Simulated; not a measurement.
Isolated molecules relaxed with PBE0-D4/def2-TZVP; ΔE leaves out vibrations. CBS: MP2 limit from def2 TZ/QZ plus the TZ coupled-cluster correction, frozen cores. Functionals use def2-TZVPP. B3LYP here is the variant with VWN-RPA as its local correlation; programs differ in this. For Ge outer-core shells are correlated without core-valence functions, which leaves a few kJ/mol of doubt a bond. Scalar relativity is left out up to krypton. One conformer a species, not always the lowest.

`C[SiH2]N[SiH2]F` + `[F][GeH]([Cl])[GeH3]` → `F[SiH2][GeH]([F])[Cl]` + `C[SiH2][NH][GeH3]`  (redistribution)

Task: Is it downhill or uphill in electronic energy at CCSD(T)/CBS, and by how much? (Best estimate.)

Result: Computed: Uphill: ΔE = +25.4 kcal/mol.

Task: What do these levels give: PBE-D4, ωB97X-V, B2PLYP, PBE, r2SCAN, B3LYP, SCS-MP2/def2-TZVPP, CCSD/def2-TZVPP, HF/def2-QZVPP, MP2/def2-QZVPP, SCS-MP2/def2-QZVPP, HF/CBS(def2)? (Best estimate.)

Result: the program gave: PBE-D4 24.4, ωB97X-V 24.7, B2PLYP 25.5, PBE 24.5, r2SCAN 25.8, B3LYP 25.5, SCS-MP2/def2-TZVPP 24.7, CCSD/def2-TZVPP 25.0, HF/def2-QZVPP 25.0, MP2/def2-QZVPP 26.0, SCS-MP2/def2-QZVPP 25.1, HF/CBS(def2) 25.0 kcal/mol.

Largest T1 diagnostic among the species: 0.012.

Wall-clock times of runs on species here (8 to 13 atoms): PBE-D4/def2-TZVPP single point (4 runs), 1.6 to 2.9 s each; CCSD(T)/def2-TZVPP single point (4 runs), 1.7 to 4.4 min each. They ran on 4 threads of various Arm Neoverse and Intel Xeon processors (where recorded). Some hosts were shared with other jobs. The program was a development build.
